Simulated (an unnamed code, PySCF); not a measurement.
Stretching the B1–H2 bond in BH5OSi (SMILES BO[SiH3]) (multiplicity 1 held, fragments rigid). Energies count from the point at 1.194 Å.
Geometry at that point (charge 0, multiplicity 1):
```csv
atom,x (Å),y (Å),z (Å)
B,-0.3553,0.1677,1.7461
H,-1.1220,0.7228,2.4744
H,0.5157,-0.5422,2.1656
O,-0.4893,0.3573,0.4177
Si,0.3307,-0.2012,-0.9148
H,0.8626,0.9682,-1.6432
H,-0.6298,-0.9343,-1.7642
H,1.4354,-1.0943,-0.4978
```

Restricted levels (R-, RO-) in cc, def2 and unpolarised 6-31G sets keep to the state of the molecule at rest. Unrestricted levels (U-) break spin symmetry where that is lower. Active spaces are followed from a long bond inwards. Curves can end on different states.

Frozen-core correlation. Rows in 3-21G, 6-31G* carry no dispersion term and start afresh at each structure (6-31G* with six Cartesian d functions). MP2/6-31G* freezes PySCF's default core.

The values were computed with the unnamed code (Gaussian basis) for Hartree–Fock, density functionals and correlated methods; PySCF for 3-21G rows, 6-31G* rows. Values without a source in brackets are computed.

```json
[
 {"level": "R-HF/3-21G", "energy at R = 3.822 Å (kcal/mol)": "183.40"},
 {"level": "U-PBE/cc-pV(T+d)Z", "energy at R = 3.822 Å (kcal/mol)": "104.10"},
 {"level": "R-MP2/6-31G*", "energy at R = 3.822 Å (kcal/mol)": "140.68"},
 {"level": "R-MP2/cc-pV(T+d)Z", "energy at R = 3.822 Å (kcal/mol)": "___"},
 {"level": "R-CCSD(T)/cc-pV(T+d)Z", "energy at R = 3.822 Å (kcal/mol)": "97.32"},
 {"level": "CASSCF(2,2)/cc-pV(T+d)Z", "energy at R = 3.822 Å (kcal/mol)": "96.64"},
 {"level": "FIC-NEVPT4(SD) on CASSCF(2,2)/cc-pV(T+d)Z", "energy at R = 3.822 Å (kcal/mol)": "107.90"},
 {"level": "FIC-MRCISD on CASSCF(2,2)/cc-pV(T+d)Z", "energy at R = 3.822 Å (kcal/mol)": "106.41"},
 {"level": "FIC-MRCISD+Q on CASSCF(2,2)/cc-pV(T+d)Z", "energy at R = 3.822 Å (kcal/mol)": "108.12"}
]
```

Task: Fill in the missing entries.

Result: 
- R-MP2/cc-pV(T+d)Z, energy at R = 3.822 Å (kcal/mol): 143.85

Doubts at one or more of the structures used: a restricted determinant that unrestricted orbitals would lower (R-HF/3-21G, R-MP2/6-31G*, R-MP2/cc-pV(T+d)Z, R-CCSD(T)/cc-pV(T+d)Z); a spin-contaminated determinant (U-PBE/cc-pV(T+d)Z); other coupled-cluster roots lie near (R-CCSD(T)/cc-pV(T+d)Z); T1 above 0.05 (R-CCSD(T)/cc-pV(T+d)Z). This far out, coupled cluster on a closed-shell reference ends too high or turns over, so the R-CCSD(T) value (97.32 kcal/mol, against 108.12 from FIC-MRCISD+Q) is a failure of the method and not the bond's true energy. The much higher R-HF and R-MP2 values are likewise failures of the restricted reference.

The unnamed code is an electronic-structure program.
